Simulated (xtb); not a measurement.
C₄H₉S (SMILES [CH2]CSCC), doublet, geometry from GFN2-xTB; GFN2-xTB run with xtb.

Here is a job for xtb.
```
$ xtb mol.xyz --gfn 2 --uhf 1 --hess --json

# file mol.xyz
14

C      1.33319984     1.45984906    -0.33941614
C      1.64741663     0.15149928     0.12979017
S      0.19807976    -1.07248433    -0.25159263
C     -1.14305633    -0.31657407     0.72122348
C     -1.95753151     0.67441816    -0.08770873
H      1.37883662     1.68278470    -1.38891631
H      0.87474046     2.18380644     0.30877166
H      1.78229751     0.06690449     1.20475029
H      2.44712639    -0.34366062    -0.41579421
H     -0.69109969     0.14930751     1.59684319
H     -1.76232378    -1.15340216     1.04526651
H     -1.32393176     1.48387218    -0.44497165
H     -2.75345471     1.09373881     0.52533087
H     -2.40163878     0.18124314    -0.94913074
```

What the program printed (banner, timings and long lists left out):

```
   ID    Z sym.   atoms
    1    6 C      1, 2, 4, 5
    2   16 S      3
    3    1 H      6-14

           -------------------------------------------------
          |                Calculation Setup                |
           -------------------------------------------------

           -------------------------------------------------
          |                 G F N 2 - x T B                 |
           -------------------------------------------------

          ...................................................
          :                      SETUP                      :
          :.................................................:
          :  # basis functions                  35          :
          :  # atomic orbitals                  34          :
          :  # shells                           20          :
          :  # electrons                        31          :
          :  max. iterations                   250          :
          :  Hamiltonian                  GFN2-xTB          :
          :  restarted?                      false          :
          :  GBSA solvation                  false          :
          :  PC potential                    false          :
          :  electronic temp.          300.0000000     K    :
          :  accuracy                    1.0000000          :
          :  -> integral cutoff          0.2500000E+02      :
          :  -> integral neglect         0.1000000E-07      :
          :  -> SCF convergence          0.1000000E-05 Eh   :
          :  -> wf. convergence          0.1000000E-03 e    :
          :  Broyden damping             0.4000000          :
          :  net charge                          0          :
          :  unpaired electrons                  1          :
          ...................................................

 iter      E             dE          RMSdq      gap      omega  full diag
   1    -16.4710165 -0.164710E+02  0.430E+00    3.57       0.0  T
   2    -16.5151623 -0.441458E-01  0.226E+00    3.81       1.0  T
   3    -16.5171339 -0.197157E-02  0.114E+00    3.47       1.0  T
   4    -16.5185513 -0.141743E-02  0.354E-01    3.62       1.0  T
   5    -16.5185895 -0.382118E-04  0.234E-01    3.50       1.0  T
   6    -16.5187500 -0.160493E-03  0.464E-02    3.57       1.0  T
   7    -16.5187526 -0.260471E-05  0.234E-02    3.56       1.1  T
   8    -16.5187530 -0.428419E-06  0.442E-03    3.56       6.0  T
   9    -16.5187531 -0.116467E-07  0.151E-03    3.56      17.7  T
[...]
         :: total energy             -16.309635202361 Eh    ::
[...]

    mode    ω/cm⁻¹     T·S(HO)/kcal·mol⁻¹    T·S(FR)/kcal·mol⁻¹   T·S(vib)
   ------------------------------------------------------------------------
       1     80.76    -1.15450 ( 87.19%)    -0.91413 ( 12.81%)    -1.12371
       2     96.30    -1.05184 ( 93.22%)    -0.86207 (  6.78%)    -1.03898
       3    177.47    -0.70209 ( 99.37%)    -0.68110 (  0.63%)    -0.70196
       4    225.97    -0.56968 ( 99.76%)    -0.60957 (  0.24%)    -0.56978
       5    278.99    -0.45910 ( 99.90%)    -0.54715 (  0.10%)    -0.45919
   ------------------------------------------------------------------------

   temp. (K)  partition function   enthalpy   heat capacity  entropy
                                   cal/mol     cal/K/mol   cal/K/mol   J/K/mol
 298.15  VIB   60.8                 2985.397     19.771     18.031
         ROT  0.148E+06              888.752      2.981     26.645
         INT  0.903E+07             3874.150     22.752     44.676
         TR   0.815E+27             1481.254      4.968     39.359
         TOT                        5355.4035    27.7202    84.0349   351.6022

       T/K    H(0)-H(T)+PV         H(T)/Eh          T*S/Eh         G(T)/Eh
   ------------------------------------------------------------------------
    298.15    0.853438E-02    0.124759E+00    0.399277E-01    0.848310E-01
   ------------------------------------------------------------------------

         :::::::::::::::::::::::::::::::::::::::::::::::::::::
         ::                  THERMODYNAMIC                  ::
         :::::::::::::::::::::::::::::::::::::::::::::::::::::
         :: total free energy         -16.224804161010 Eh   ::
         ::.................................................::
         :: total energy              -16.309635202488 Eh   ::
         :: zero point energy           0.116224370936 Eh   ::
         :: G(RRHO) w/o ZPVE           -0.031393329457 Eh   ::
         :: G(RRHO) contrib.            0.084831041479 Eh   ::
         :::::::::::::::::::::::::::::::::::::::::::::::::::::

           -------------------------------------------------
          | TOTAL ENERGY              -16.309635202488 Eh   |
          | TOTAL ENTHALPY            -16.184876452841 Eh   |
          | TOTAL FREE ENERGY         -16.224804161010 Eh   |
          | GRADIENT NORM               0.000059818133 Eh/α |
          | HOMO-LUMO GAP               3.559777086878 eV   |
           -------------------------------------------------

normal termination of xtb
```
